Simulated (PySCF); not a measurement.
Isomers of C4H11NSi, from PBE0-D3(BJ)/def2-SVP geometry optimisation, gas phase (PySCF 2.14.0). One conformer each, no zero-point energy, no frequencies.

**Question.** Which is lowest in electronic energy at this level?
A. `[CH3:1][C@H:2]1[CH2:3][CH2:4][SiH2:5][NH:6]1` with C1–C2–C3–C4 163°, C2–C3–C4–Si5 -37°, C3–C4–Si5–N6 19°, C4–Si5–N6–C2 3°: A = 5118, B = 2284, C = 1724 MHz, dipole 0.98 D
B. `[CH3:1][NH:2][SiH:3]1[CH2:4][CH2:5][CH2:6]1` with C1–N2–Si3–C4 131°, N2–Si3–C4–C5 141°, Si3–C4–C5–C6 -24°, C4–C5–C6–Si3 24°, N2–Si3–C6–C5 -142°: A = 7462, B = 1567, C = 1431 MHz, dipole 1.22 D
C. `[CH3:1][NH:2][C@@H:3]1[CH2:4][CH2:5][SiH2:6]1` with C1–N2–C3–C4 178°, N2–C3–C4–C5 -83°, C3–C4–C5–Si6 -25°, C4–C5–Si6–C3 20°, N2–C3–Si6–C5 90°: A = 4709, B = 2187, C = 1772 MHz, dipole 1.13 D

**Answer.** A. That is `C[C@H]1CC[SiH2]N1`, 14.7 kcal/mol below the next.

```csv
SMILES,mapped SMILES,E (Eh),relative (kcal/mol),relative (kJ/mol),dipole (D)
C[C@H]1CC[SiH2]N1,[CH3:1][C@H:2]1[CH2:3][CH2:4][SiH2:5][NH:6]1,-502.70555,0.0,0.0,0.98
CN[SiH]1CCC1,[CH3:1][NH:2][SiH:3]1[CH2:4][CH2:5][CH2:6]1,-502.68218,14.7,61.4,1.22
CN[C@@H]1CC[SiH2]1,[CH3:1][NH:2][C@@H:3]1[CH2:4][CH2:5][SiH2:6]1,-502.64304,39.2,164.1,1.13
```

As drawn, the highest has a four-membered ring, which the lowest lacks.

Time and hardware: 3 timed runs behind this (PBE0-D3(BJ)/def2-SVP geometry optimisation; inputs of 17 atoms) needed 38 s to 3 min of wall time each, on one thread of Intel Xeon at 2.5 GHz (where recorded). Some hosts were shared, so the times are rough.
